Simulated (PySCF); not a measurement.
Species: Pd(PH3)3(CO), CH9OP3Pd (singlet state).
Bonds: Pd1–P2, Pd1–P6, Pd1–P10, Pd1–C14, C14–O15. Hydrogens: H3, H4, H5 on P2; H7, H8, H9 on P6; H11, H12, H13 on P10.

A GFN2-xTB structure with every atom displaced at random (by about 0.03 Å) was refined with PySCF 2.14.0, PBE0-D3(BJ)/def2-SVP geometry optimisation, gas phase, def2 core potentials past Kr. Values at the start:

```csv
coordinate,start
Pd1–P2,2.411 Å
Pd1–P10,2.518 Å
Pd1–C14,1.937 Å
P2–H3,1.360 Å
C14–O15,1.164 Å
Pd1–C14–O15,172.8°
P2–Pd1–P6,104.9°
P2–Pd1–C14,114.8°
P6–Pd1–P10,101.9°
P6–Pd1–C14,120.9°
```

How do these coordinates change at the PBE0-D3(BJ)/def2-SVP level?

```json
{"coordinate": "Pd1–P10", "PBE0-D3(BJ)/def2-SVP (Å or °)": "2.374", "change": "-0.144"}
{"coordinate": "P2–H3", "PBE0-D3(BJ)/def2-SVP (Å or °)": "1.427", "change": "+0.067"}
{"coordinate": "Pd1–P2", "PBE0-D3(BJ)/def2-SVP (Å or °)": "2.374", "change": "-0.037"}
{"coordinate": "C14–O15", "PBE0-D3(BJ)/def2-SVP (Å or °)": "1.145", "change": "-0.019"}
{"coordinate": "Pd1–C14", "PBE0-D3(BJ)/def2-SVP (Å or °)": "1.935", "change": "-0.002"}
{"coordinate": "P6–Pd1–C14", "PBE0-D3(BJ)/def2-SVP (Å or °)": "113.0", "change": "-7.9"}
{"coordinate": "Pd1–C14–O15", "PBE0-D3(BJ)/def2-SVP (Å or °)": "178.6", "change": "+5.8"}
{"coordinate": "P6–Pd1–P10", "PBE0-D3(BJ)/def2-SVP (Å or °)": "105.0", "change": "+3.1"}
{"coordinate": "P2–Pd1–P6", "PBE0-D3(BJ)/def2-SVP (Å or °)": "104.5", "change": "-0.4"}
{"coordinate": "P2–Pd1–C14", "PBE0-D3(BJ)/def2-SVP (Å or °)": "114.8", "change": "0.0"}
```

The energy falls by 46.1 kJ/mol over 11 energy and gradient evaluations, the largest force component goes from 0.0536 to 3.7e-04 Eh/bohr, and the atoms move by 0.134 Å rms after alignment. The bond that changes most is Pd1–P10 (ends: palladium bonded to C and 3 P; phosphorus bonded to Pd and 3 H), which shortens by 0.144 Å. Bonds longer at the end by more than 0.005 Å: 7 of 14; shorter: 4. Rotational constants go from 955.3, 871.8, 859.0 to 977.1, 905.9, 901.6 MHz.

The run used 158 basis functions and 81 SCF cycles in all.

Stationary, but not proved a minimum.

Timing: the PBE0-D3(BJ)/def2-SVP geometry optimisation behind this (15 atoms in its input) took 2.7 min of wall time on one thread of Arm Neoverse V1, with a peak memory of 0.65 GiB. The host was shared with other jobs.
